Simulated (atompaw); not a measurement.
## Logarithmic derivatives: V, PAW (atompaw)

atompaw 4.2.0.5 input, output lines left out:

```
V 23
LDA-PW scalarrelativistic loggrid 1500 logderivrange -2 5 176
4 4 3 0 0 0
4 1 0
3 2 3
0 0 0
c
c
c
v
c
c
v
v
2
3.00 2.90 2.80 1.50
y
0.3
n
y
3.45
n
y
0.05
n
custom polynom2 7 10 vanderbiltortho besselshape
3 1 ultrasoft
3.00
3.00
3.00
3.00
1.85
1.85
```

The phase is arctan(r·u′/u) with u = r·R(r), unwrapped; energies in Ry, scanned from -2 to 5 Ry. A pole is an energy at which the radial function vanishes at the test radius. The pseudo phase is shifted by a multiple of π to meet the all-electron one at the reference energy, and phase errors are pseudo minus all-electron; the curves can meet again beyond the range given. Levels narrower than the energy grid can be missing from the lists of poles.

For each channel, where are the poles, and over which energies does the pseudopotential scatter like the atom?

```tsv
channel	radius (bohr)	reference energy (Ry)	poles, all-electron	poles, pseudo	unbroken range about the reference energy with phases within 0.05 rad	phase error 1 Ry above the reference energy (rad)
s	3.01	-0.36	1.00	1.00, 2.96	below 2.2	-0.000
p	3.01	-0.11	1.77	1.76	below 4.2	-0.003
d	3.01	-0.40	-0.28, 3.10	-0.28, 3.49	below 1.2	+0.002
```

Phases in the s channel:

| E (Ry) | all-electron | pseudo |
| --- | --- | --- |
| -2.00 | 1.274 | 1.273 |
| -1.76 | 1.241 | 1.241 |
| -1.52 | 1.196 | 1.196 |
| -1.28 | 1.129 | 1.129 |
| -1.04 | 1.020 | 1.020 |
| -0.80 | 0.815 | 0.815 |
| -0.56 | 0.359 | 0.359 |
| -0.32 | -0.455 | -0.455 |
| -0.08 | -1.025 | -1.025 |
| 0.16 | -1.281 | -1.281 |
| 0.40 | -1.412 | -1.412 |
| 0.64 | -1.492 | -1.492 |
| 0.88 | -1.548 | -1.548 |
| 1.12 | -1.592 | -1.593 |
| 1.36 | -1.629 | -1.631 |
| 1.60 | -1.663 | -1.668 |
| 1.84 | -1.697 | -1.708 |
| 2.08 | -1.734 | -1.760 |
| 2.32 | -1.777 | -1.851 |
| 2.56 | -1.831 | -2.223 |
| 2.80 | -1.906 | -4.493 |
| 3.04 | -2.021 | -4.768 |
| 3.28 | -2.226 | -4.870 |
| 3.52 | -2.644 | -4.956 |
| 3.76 | -3.366 | -5.062 |
| 4.00 | -3.944 | -5.225 |
| 4.24 | -4.228 | -5.537 |
| 4.48 | -4.375 | -6.165 |
| 4.72 | -4.462 | -6.884 |
| 4.96 | -4.521 | -7.271 |

Run time: the atompaw run behind this took 3.4 s on one thread (processor not recorded).
